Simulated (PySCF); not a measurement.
Species: C₂H₈O₂Si.
Bonds: C1–O2, O2–C3, C3–O4, O4–Si5. Hydrogens: H6, H7, H8 on C1; H9, H10 on C3; H11, H12, H13 on Si5.

Computed, not measured: core-valence-separated Tamm–Dancoff BHandHLYP/aug-pcX-1 (pcseg-1 on H, def2-SVPD on Si) in PySCF, non-relativistic, gas phase, PBE0-D3(BJ)/def2-SVP geometry. No empirical shift is added; at this level the pattern usually sits a few eV under experiment.

(1) What does the O 1s absorption edge look like?

(2) List the carbon K-edge absorption lines.

## Answers

(1) 
| E (eV) | f | core hole on | main final orbital |
| --- | --- | --- | --- |
| 532.77 | 0.0117 | O4 | LUMO+2 (62 %) |
| 533.97 | 0.0068 | O4 | LUMO (45 %) |
| 533.99 | 0.0136 | O2 | spread |
| 534.23 | 0.0100 | O4 | spread |
| 534.23 | 0.0078 | O2 | LUMO (80 %) |
| 534.34 | 0.0120 | O4 | spread |
| 534.66 | 0.0059 | O2 | LUMO+2 (75 %) |
| 534.75 | 0.0009 | O4 | LUMO+3 (75 %) |
| 534.83 | 0.0082 | O2 | LUMO+1 (47 %) |
| 534.92 | 0.0023 | O4 | LUMO+1 (42 %) |
| 535.05 | 0.0056 | O4 | LUMO+5 (39 %) |

The first line with a tenth or more of the strongest one's intensity is at 532.77 eV (f = 0.012), with the hole on O4 (silyl ether oxygen). The strongest listed is at 533.99 eV (f = 0.014; O2).

(2) 
```csv
E (eV),f,core hole on,main final orbital
286.74,0.0291,C1,LUMO (46 %)
287.19,0.0103,C1,spread
287.48,0.0356,C1,LUMO+3 (39 %)
287.66,0.0325,C1,spread
288.26,0.0330,C3,LUMO (36 %)
288.63,0.0056,C1,LUMO+1 (63 %)
288.71,0.0364,C3,LUMO+2 (44 %)
288.78,0.0017,C1,LUMO+2 (46 %)
288.92,0.0397,C3,spread
289.10,0.0046,C1,spread
289.40,0.0102,C1,spread
```

The first line with a tenth or more of the strongest one's intensity is at 286.74 eV (f = 0.029), with the hole on C1 (methoxy carbon). The strongest listed is at 288.92 eV (f = 0.040; C3).

Roots within 0.03 eV whose holes lie on the same, on equivalent or on shared atoms are summed into one line, and the highest roots are left out, as the search may have cut off their partners. Final orbitals are the ground state's empty Kohn–Sham orbitals.

**Question.** What length of transition dipole belongs to the line at 532.77 eV?

**Answer.** From f = (2/3) ΔE |μ|² in atomic units, with ΔE = 19.579 Eh and f = 0.0117: |μ| = 0.030 au = 0.08 D.

Only the lowest roots of each edge were sought.

Time: 17 s wall; peak memory 0.78 GiB. Hardware: an Intel Xeon Platinum 8259CL at 2.50 GHz with one thread, shared host with 96 logical CPUs at a one-minute load of 34.

Shape of the structure used: `[CH3:1][O:2][CH2:3][O:4][SiH3:5]`: C1–O2–C3–O4 -71°, O2–C3–O4–Si5 -52°.

One conformer stands for the species.
